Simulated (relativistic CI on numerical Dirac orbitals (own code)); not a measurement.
# Cm5+: 5f valence photoemission

Computed with this model: Dirac-Coulomb-Breit CI, separate exchange-only KLI orbitals for each configuration, model QED (radiative potential, 1s self-energy scaled to tabulated hydrogen-like ionisation energies), valence Slater integrals scaled by 0.9, multiplet model of photoemission in the sudden approximation; configurations [Rn] 5f5 → [Rn] 5f4; 80 K; Lorentzian 0.14 eV and Gaussian 0.3 eV FWHM. Energies are those of the free ion, without screening or charge transfer. The energies are binding energies and can lie tens of eV above those of solids. S is read from ⟨S²⟩ = S(S + 1).

Field parameters in Wybourne normalisation; cubic f-shell fields have B⁴₄ = √(5/14) B⁴₀ and B⁶₄ = −√(7/2) B⁶₀. The field is a parameter set, without covalency.

free ion: ground-state S = 2.19, centroid 70.74 eV. Peaks (eV, height): 69.5 (100), 70.3 (18), 71.3 (40), 72.3 (23), 73.7 (10), 74.3 (7).

Oh, B40 = 6800, B60 = 2950 cm⁻¹: ground-state S = 2.17, centroid 70.74 eV. Peaks (eV, height): 69.5 (100), 70.3 (23), 71.3 (39), 72.4 (20), 73.8 (11), 74.3 (6).

Strongest unbroadened transitions for Oh, B40 = 6800, B60 = 2950 cm⁻¹:

| Energy (eV) | Relative strength |
| --- | --- |
| 69.38 | 100.0 |
| 69.46 | 13.3 |
| 69.50 | 8.6 |
| 69.51 | 52.1 |
| 69.58 | 41.1 |
| 70.30 | 11.2 |
| 70.33 | 8.9 |
| 70.34 | 7.7 |
| 70.40 | 10.1 |
| 71.02 | 16.3 |
| 71.23 | 27.0 |
| 71.34 | 35.4 |
| 71.72 | 6.8 |
| 72.34 | 6.5 |
| 72.37 | 7.7 |
| 72.39 | 7.8 |
| 72.48 | 6.7 |
| 73.78 | 16.7 |
